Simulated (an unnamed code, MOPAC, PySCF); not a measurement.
Donor–acceptor adduct: BFH2 (SMILES BF) (first 4 atoms) with NH3 (SMILES N); geometry from B3LYP-D3(BJ)/def2-TZVP.
(charge 0, multiplicity 1):
```xyz
8

B     -0.12648    -0.37308     1.43734
F      0.93690     0.37918     0.92207
H     -1.22101     0.09350     1.20950
H     -0.02571    -1.56617     1.25309
N      0.05793    -0.19655     3.09406
H      0.00768     0.78687     3.34807
H      0.96514    -0.55220     3.38493
H     -0.66639    -0.70057     3.59765
```

Monomers are frozen at their geometry in the pair; levels with a basis set take the counterpoise correction. Rows marked so take none.

Correlated levels freeze the cores. CBS: X⁻³ extrapolation of the correlation energy, Hartree–Fock from the larger set. Rows in 3-21G, 6-311+G**, 6-31G* carry no dispersion term and start afresh at each structure (6-31G* with six Cartesian d functions). MP2/6-31G* freezes PySCF's default core. The state reached by PM6, PM7 isn't checked; PM7 holds dispersion and hydrogen-bond terms.

Codes used: unnamed code (Gaussian orbitals); MOPAC for PM6, PM7 (differences of heats of formation); PySCF for 3-21G rows, 6-311+G** rows, 6-31G* rows, the dispersion terms.

Other levels give for the interaction energy: PBE/def2-TZVPPD -37.17; B3LYP/def2-TZVPPD -34.65; B3LYP-D3(BJ)/def2-TZVPPD -36.63; wB97M-V/def2-TZVPPD -37.89; MP2/CBS(aug-cc-pVTZ, aug-cc-pVQZ) + ΔCCSD(T)/aug-cc-pVDZ -37.74 kcal/mol.

### Question
What do these common cheap choices give for the same quantity: PM6, PM7, HF/3-21G (no counterpoise), HF/6-31G* (no counterpoise), B3LYP/3-21G (no counterpoise), B3LYP/6-31G*, B3LYP/6-311+G** (no counterpoise), MP2/6-31G* (no counterpoise)?

### Answer
PM6 -45.84; PM7 -37.15; HF/3-21G (no counterpoise) -47.96; HF/6-31G* (no counterpoise) -35.73; B3LYP/3-21G (no counterpoise) -50.59; B3LYP/6-31G* -34.05; B3LYP/6-311+G** (no counterpoise) -35.65; MP2/6-31G* (no counterpoise) -41.04 kcal/mol. They span -50.59 to -34.05 kcal/mol.

The unnamed code is an electronic-structure program.
